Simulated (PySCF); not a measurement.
# `CC[C@@H]1CO[Si@H](P)O1`, C$_{4}$H$_{11}$O$_{2}$PSi

Geometry:
```tsv
atom	x (Å)	y (Å)	z (Å)
C1	-1.418	0.599	1.176
C2	-1.786	0.448	-0.294
C3	-0.665	-0.164	-1.140
C4	-0.238	-1.568	-0.661
O5	0.937	-1.445	0.084
Si6	1.725	-0.079	-0.348
P7	2.374	1.008	1.478
O8	0.477	0.651	-1.108
H9	-0.560	1.260	1.285
H10	-1.168	-0.361	1.621
H11	-2.252	1.027	1.726
H12	-2.016	1.431	-0.710
H13	-2.671	-0.182	-0.402
H14	-0.998	-0.220	-2.183
H15	-1.002	-2.036	-0.038
H16	-0.042	-2.212	-1.524
H17	2.732	-0.378	-1.372
H18	3.516	0.248	1.641
H19	3.045	1.982	0.762
```

Theory: TDDFT B3LYP/def2-SVPD circular dichroism and optical rotation, one conformer, gas phase in PySCF 2.14.0. Geometry: GFN2-xTB.

The molecule is flexible and this is one conformer; a measurement averages over conformers. States above about 7.3 eV (minus the energy of the highest occupied orbital) lie near or above the ionisation threshold and depend on the basis.

Stereocentres: C3 R, Si6 S.

Task: Give the optical rotatory dispersion at 633, 589.3, 546, 436, 405, 365, 355 nm.

Result: [α] in deg dm⁻¹ (g/mL)⁻¹:
| λ (nm) | origin-invariant length gauge | modified velocity gauge | length gauge (centre of mass) | isotropic polarisability (au) |
| --- | --- | --- | --- | --- |
| 633 | +43.5 | +48.0 | +43.4 | 104.9 |
| 589.3 | +51.1 | +56.4 | +51.0 | 105.3 |
| 546 | +60.9 | +67.2 | +60.7 | 105.9 |
| 436 | +104.8 | +115.9 | +104.5 | 108.1 |
| 405 | +126.8 | +140.4 | +126.5 | 109.2 |
| 365 | +168.3 | +186.5 | +167.8 | 111.1 |
| 355 | +182.2 | +202.0 | +181.6 | 111.6 |

Task: And for the mirror image at 589.3 nm?

Result: -51.1 deg dm⁻¹ (g/mL)⁻¹ (origin-invariant length gauge): the same size and the opposite sign.

Task: What is the molar rotation [Φ] = [α]·M/100 of the geometry above at 589.3 nm?

Result: With M = 150.19 g/mol, +76.7 deg cm² dmol⁻¹ (origin-invariant length gauge).

The first excitation lies at 6.11 eV (203 nm) with R = -1.8 × 10⁻⁴⁰ esu² cm² (velocity form).

Cost: the PySCF run behind this (19 atoms in its input) took 2 min (wall time) on one thread of Arm Neoverse V2, with a peak memory of 1.1 GiB. The host was shared, so the time is rough.
